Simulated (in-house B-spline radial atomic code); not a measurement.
Whole-atom quantities along the 6-electron series, configuration [He] 2s2 2p2. Breit and QED terms are first order and not part of the total energy; the density at the nucleus is averaged over the nuclear charge. Computed with an all-electron radial atomic-structure program (B-spline basis): Dirac-Hartree-Fock, average of the configuration, finite nuclei.

For ions that NIST doesn't list, the configuration is carried over from the isoelectronic series.

| ion | Z | E/Z² (Eh) | Σ<r²> (bohr²) | n(0)/Z³ (bohr⁻³) | Lamb diamagnetic shielding (ppm) | repulsion over attraction | Breit energy (eV) | vacuum polarisation (eV) | Dirac less non-relativistic energy (Eh) |
| --- | --- | --- | --- | --- | --- | --- | --- | --- | --- |
| No96+ | 102 | -1.7443 | 0.010516 | 10.954 | 7837.4 | 0.0093026 | 711.75 | -383.12 | -2872.89 |
| Lr97+ | 103 | -1.7526 | 0.010216 | 11.501 | 8000.92 | 0.009176 | 737.6 | -407.61 | -3013.89 |
| Rf98+ | 104 | -1.7611 | 0.0099249 | 12.143 | 8170.27 | 0.0090501 | 764.36 | -434.03 | -3161.69 |
| Db99+ | 105 | -1.7699 | 0.0096418 | 12.829 | 8345.07 | 0.0089256 | 792.01 | -462.25 | -3316.14 |
| Sg100+ | 106 | -1.7789 | 0.0093667 | 13.562 | 8525.6 | 0.0088025 | 820.58 | -492.43 | -3477.54 |
| Bh101+ | 107 | -1.7882 | 0.0090995 | 14.347 | 8712.21 | 0.0086807 | 850.12 | -524.7 | -3646.24 |
| Hs102+ | 108 | -1.7977 | 0.0088395 | 15.215 | 8905.65 | 0.0085597 | 880.69 | -559.39 | -3822.83 |
| Mt103+ | 109 | -1.8074 | 0.0085874 | 16.009 | 9103.94 | 0.0084414 | 912.15 | -595.78 | -4006.2 |
| Ds104+ | 110 | -1.8175 | 0.008342 | 16.901 | 9309.86 | 0.0083238 | 944.75 | -634.95 | -4198.25 |
| Rg105+ | 111 | -1.8279 | 0.008103 | 17.938 | 9524.55 | 0.0082065 | 978.57 | -677.41 | -4399.8 |
| Cn106+ | 112 | -1.8385 | 0.0078706 | 18.996 | 9746.46 | 0.0080908 | 1013.51 | -722.59 | -4610.06 |
| Fl108+ | 114 | -1.8609 | 0.0074243 | 21.362 | 10216.4 | 0.0078623 | 1087.2 | -823.12 | -5060.1 |
| Mc109+ | 115 | -1.8726 | 0.0072097 | 22.732 | 10466.4 | 0.007749 | 1126.13 | -879.39 | -5301.4 |
| Lv110+ | 116 | -1.8847 | 0.0070011 | 24.13 | 10725.4 | 0.0076373 | 1166.4 | -939.32 | -5553.17 |
| Ts111+ | 117 | -1.8972 | 0.0067976 | 25.683 | 10996 | 0.0075261 | 1208.24 | -1004.11 | -5817.22 |
| Og112+ | 118 | -1.9101 | 0.0065995 | 27.354 | 11278.2 | 0.0074158 | 1251.66 | -1073.82 | -6093.7 |

(1) With what power of Z does the column «vacuum polarisation (eV)» change over this range?

Answers

(1) A fit of the logarithm of its size against log Z from Z = 102 to 118 has slope 7.07.

Cost: 32 timed runs behind this needed 0.02 to 0.56 s of wall time each (median 0.14 s), on one thread (processor not recorded).
